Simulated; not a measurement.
`O[SiH2][CH2][GaH2]` + NH₃ → `[NH2][GaH2]` + `C[SiH2]O` at 400 K and 1 bar (ligand exchange at a Ga–C bond).

Gas-phase electronic energies from the program, PBE0-D4/def2-TZVP geometries. CCSD(T)/CBS adds triple-zeta CCSD(T) − MP2 to the extrapolated MP2 energy (def2 sets, frozen cores). This one scheme is used for every species. For Ga outer-core shells are correlated without core-valence functions, which leaves a few kJ/mol of doubt a bond. Scalar relativity is left out up to krypton. Each species was taken in one conformer, which may not be the lowest. Close contacts that the SMILES don't draw, and that count in the energies: Ga···O 2.24 Å in `O[SiH2][CH2][GaH2]`.

```tsv
species	CCSD(T)/CBS energy (Eh)	H − E (kJ/mol)	S (J/(mol·K))
`O[SiH2][CH2][GaH2]`	-2330.50549	222.7	387.1
NH₃	-56.50880	104.2	203.1
`[NH2][GaH2]`	-1981.05479	122.4	284.4
`C[SiH2]O`	-405.96945	203.1	323.7
```

H − E and S are ideal-gas, rigid-rotor, harmonic terms from PBE0-D4/def2-TZVP, for one conformer and one mirror image of each species. 1 Eh = 2625.50 kJ/mol, R = 8.31446 J/(mol·K).

Q: By hand: ΔE, ΔH, ΔS and ΔG.

A: ΔE = (-1981.05479) + (-405.96945) − (-2330.50549) − (-56.50880) = -0.00995 Eh = -26.1 kJ/mol. Δ(H − E) = 122.4 + 203.1 − 222.7 − 104.2 = -1.4, so ΔH = -27.5 kJ/mol. ΔS = 284.4 + 323.7 − 387.1 − 203.1 = 17.9 J/(mol·K). ΔG = -27.5 − 400 × (17.9)/1000 = -34.7 kJ/mol.

Q: By hand: the equilibrium constant, and the temperature at which ΔG would vanish if ΔH and ΔS stayed fixed.

A: log₁₀ K = −ΔG/(RT ln 10) = 4.5. ΔH and −TΔS have one sign here, so there is no such temperature.

ΔH outweighs TΔS. A doubt of 5 kJ/mol in ΔE shifts log₁₀ K by 0.7 here. Other conformers and mirror images would add mixing entropy, several J/(mol·K) or more a flexible species. Modes under 60 cm⁻¹, often nearly free rotors, make the harmonic entropy too high. These are equilibria of isolated gas molecules and say nothing of rates. Largest T1 diagnostic: 0.014 (customary marks: 0.02 for closed shells, 0.045 for open ones).

Wall times of runs on species here (4 to 11 atoms): PBE0-D4/def2-TZVP relaxation (4 runs), 2.3 to 23 s each on 2 to 4 threads, plus one NVIDIA H100 GPU for one of the runs; PBE0-D4/def2-TZVP vibrational analysis (4 runs), 7.5 s to 2.1 min each on 2 to 4 threads, plus one NVIDIA H100 GPU for one of the runs. They ran on AMD EPYC 7R13 or AMD EPYC 9R45 (where recorded). Some hosts and some GPUs were shared, so the times are rough. The program was a development build.
